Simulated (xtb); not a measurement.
H$_{6}$Al$_{2}$, singlet, at a GFN2-xTB geometry (such geometries of metal compounds can be far from the true shape); GFN2-xTB with GBSA(chcl3) (xtb).

xtb was given this input:
```
$ xtb mol.xyz --gfn 2 --gbsa chcl3 --json

# file mol.xyz
8

Al     1.29340803     0.00694438     0.06286615
Al    -1.29170476    -0.00745144    -0.09136742
H      0.02796464     1.16227899    -0.57720055
H      1.13410454     0.03414778     1.60881325
H      2.68228510     0.00053968    -0.63718582
H      0.03849372    -1.18206371    -0.53486313
H     -1.31765234     0.02049459     1.46253600
H     -2.58733821    -0.02880547    -0.95158324
```

The log (banner, timings and long lists left out):

```
   ID    Z sym.   atoms
    1   13 Al     1, 2
    2    1 H      3-8

           -------------------------------------------------
          |                Calculation Setup                |
           -------------------------------------------------

molecular fragmentation (1/2 indicates fragments):
11111112
# atoms in fragment 1/2:     7     1
 fragment masses (1/2) :       59.00        1.01
CMA distance (Bohr)    :   5.295
constraining FC (au)   :  0.0500

           -------------------------------------------------
          |                 G F N 2 - x T B                 |
           -------------------------------------------------

      * Solvation model:               GBSA
        Solvent                        chcl3
        Parameter file                 internal GFN2-xTB/GBSA
        Dielectric constant                4.8100E+00
        Reference state                gsolv [1 M gas/solution]
        Free energy shift                  4.1068E-03 Eh       2.5771E+00 kcal/mol
        Temperature                        2.9815E+02 K
        Density                            1.4900E+00 kg/L
        Solvent mass                       1.1938E+02 g/mol
        Interaction kernel             Still
        Born radius scaling (c1)           1.3539E+00
        Born radii integrator          GBOBC
        Born offset                        1.4626E-02 a0       2.7639E-02 AA
        H-bond correction              false
        Ion screening                  false
        Surface tension                    1.0000E-05 Eh       1.5569E+01 dyn/cm
        Grid points                               230 per atom

          ...................................................
          :                      SETUP                      :
          :.................................................:
          :  # basis functions                  26          :
          :  # atomic orbitals                  24          :
          :  # shells                           12          :
          :  # electrons                        12          :
          :  max. iterations                   250          :
          :  Hamiltonian                  GFN2-xTB          :
          :  restarted?                      false          :
          :  GBSA solvation                   true          :
          :  PC potential                    false          :
          :  electronic temp.          300.0000000     K    :
          :  accuracy                    1.0000000          :
          :  -> integral cutoff          0.2500000E+02      :
          :  -> integral neglect         0.1000000E-07      :
          :  -> SCF convergence          0.1000000E-05 Eh   :
          :  -> wf. convergence          0.1000000E-03 e    :
          :  Broyden damping             0.4000000          :
          :  net charge                          0          :
          :  unpaired electrons                  0          :
          ...................................................

 iter      E             dE          RMSdq      gap      omega  full diag
   1     -5.1015960 -0.510160E+01  0.219E+01    5.82       0.0  T
   2     -5.2312321 -0.129636E+00  0.145E+01    4.82       1.0  T
   3     -5.2171720  0.140601E-01  0.318E+00    4.18       1.0  T
   4     -5.2510999 -0.339278E-01  0.289E+00    4.85       1.0  T
   5     -5.2510141  0.857539E-04  0.139E+00    4.57       1.0  T
   6     -5.2539157 -0.290157E-02  0.280E-01    4.73       1.0  T
   7     -5.2539501 -0.344071E-04  0.185E-01    4.71       1.0  T
   8     -5.2539707 -0.206047E-04  0.648E-02    4.71       1.0  T
   9     -5.2539803 -0.957317E-05  0.264E-02    4.70       1.3  T
  10     -5.2539814 -0.112035E-05  0.589E-03    4.70       6.0  T
  11     -5.2539814 -0.787287E-08  0.123E-03    4.70      28.7  T
  12     -5.2539814 -0.538970E-09  0.509E-04    4.70      69.5  T
  13     -5.2539814 -0.965450E-10  0.186E-04    4.70     190.0  T

   *** convergence criteria satisfied after 13 iterations ***

[...]
         :: total energy              -5.221923953036 Eh    ::
[...]
         3        2.0000           -0.4432613             -12.0618
         4        2.0000           -0.4424283             -12.0391
         5        2.0000           -0.4264934             -11.6055
         6        2.0000           -0.4249500             -11.5635 (HOMO)
         7                         -0.2520720              -6.8592 (LUMO)
         8                         -0.2443379              -6.6488
         9                         -0.2273998              -6.1879
        10                         -0.2236536              -6.0859
        11                         -0.2167523              -5.8981
        12                         -0.2010812              -5.4717
        13                         -0.1888999              -5.1402
        14                         -0.1460955              -3.9755
        15                         -0.0836571              -2.2764
        16                          0.0107834               0.2934
        17                          0.1079056               2.9363
       ...                                ...                  ...
        24                          1.6888286              45.9554
      -------------------------------------------------------------
                  HL-Gap            0.1728780 Eh            4.7042 eV
             Fermi-level           -0.3385110 Eh           -9.2114 eV

     #   Z          covCN         q      C6AA      α(0)
     1  13 Al       3.958     0.398    92.722    19.622
     2  13 Al       3.958     0.398    92.722    19.622
     3   1 H        1.284    -0.162     8.287     4.494
     4   1 H        0.880    -0.119     6.312     3.933
     5   1 H        0.879    -0.116     6.194     3.896
     6   1 H        1.284    -0.162     8.287     4.494
     7   1 H        0.880    -0.119     6.312     3.933
     8   1 H        0.879    -0.116     6.194     3.896

 Mol. C6AA /au·bohr⁶  :       1202.161357
 Mol. C8AA /au·bohr⁸  :      58389.567323
 Mol. α(0) /au        :         63.890115

Wiberg/Mayer (AO) data.
largest (>0.10) Wiberg bond orders for each atom

 ---------------------------------------------------------------------------
     #   Z sym  total        # sym  WBO       # sym  WBO       # sym  WBO
 ---------------------------------------------------------------------------
     1  13 Al   3.148 --     5 H    0.889     4 H    0.799     3 H    0.456
                             6 H    0.456     2 Al   0.396     7 H    0.121
     2  13 Al   3.148 --     8 H    0.889     7 H    0.799     6 H    0.456
                             3 H    0.456     1 Al   0.396     4 H    0.121
     3   1 H    0.974 --     1 Al   0.456     2 Al   0.456
     4   1 H    0.986 --     1 Al   0.799     2 Al   0.121
     5   1 H    0.986 --     1 Al   0.889
     6   1 H    0.974 --     1 Al   0.456     2 Al   0.456
     7   1 H    0.986 --     2 Al   0.799     1 Al   0.121
     8   1 H    0.986 --     2 Al   0.889
 ---------------------------------------------------------------------------

Topologies differ in total number of bonds
Writing topology from bond orders to xtbtopo.mol

molecular dipole:
                 x           y           z       tot (Debye)
 q only:        0.001      -0.000      -0.023
   full:        0.008      -0.002      -0.131       0.333
molecular quadrupole (traceless):
                xx          xy          yy          xz          yz          zz
 q only:       -0.063      -0.004       1.011       0.053      -0.035      -0.947
  q+dip:        1.167       0.010      -0.532       0.108      -0.001      -0.635
   full:       -4.136      -0.049       6.400      -0.111      -0.157      -2.264

           -------------------------------------------------
          | TOTAL ENERGY               -5.221923953036 Eh   |
          | GRADIENT NORM               0.001820939654 Eh/α |
          | HOMO-LUMO GAP               4.704248728018 eV   |
           -------------------------------------------------

normal termination of xtb
```
